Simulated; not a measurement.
1s eigenvalue (eV) across the periodic table, neutral atoms in their NIST ground configurations, period by period with the f blocks last; some elements are not shown. All-electron calculation, Dirac Kohn-Sham, PBEsol, spin-unpolarised, spherical densities, finite nucleus; open shells fill j = l - 1/2 first; Fermi nuclear charge, rms radius of each element as measured or else 0.836 A^(1/3) + 0.57 fm. Program: a radial shooting solver on a logarithmic mesh with Libxc functionals.

He -15.499
Li -51.373  Be -105.45  B -179.54  C -272.03  N -383.06  O -512.74  F -661.13  Ne -828.28
Mg -1256.6  Al -1507.7  Si -1782.2  P -2080.1  S -2401.5  Cl -2746.5  Ar -3115.2
K -3516.7  Ca -3943.5  Sc -4390.9  Ti -4862.0  V -5357.3  Cr -5873.1  Mn -6421.2  Fe -6990.0  Co -7583.7  Ni -8202.2  Cu -8840.6  Zn -9514.6  Ga -10218  Ge -10948  As -11706  Se -12491  Br -13303  Kr -14143
Rb -15017  Sr -15920  Zr -17805  Nb -18787  Mo -19800  Tc -20845  Ru -21912  Rh -23012  Pd -24138  Ag -25300  Cd -26494  In -27720  Sn -28978  Sb -30267  Te -31588  I -32942  Xe -34327
Cs -35751  Ba -37209  Lu -63119  Hf -65153  Ta -67229  W -69346  Re -71506  Os -73708  Ir -75955  Pt -78244  Au -80581  Hg -82967  Tl -85403  Pb -87886  Bi -90420  Po -93003  At -95639  Rn -98322
Fr -101070  Ra -103870  Lr -153210  Rf -157070  Db -161030  Sg -165060  Bh -169190  Hs -173420
La -38698  Ce -40213  Pr -41756  Nd -43338  Pm -44955  Sm -46606  Eu -48292  Gd -50021  Tb -51774  Dy -53569  Ho -55401  Er -57271  Tm -59180  Yb -61126
Ac -106720  Th -109630  Pa -112590  U -115610  Np -118700  Pu -121830  Am -125040  Cm -128320  Bk -131660  Cf -135060  Es -138540  Fm -142090  Md -145720  No -149420

Timing: 105 timed runs behind this took 0.04 to 5.2 s of wall time each (median 0.19 s), on one thread (processor not recorded).
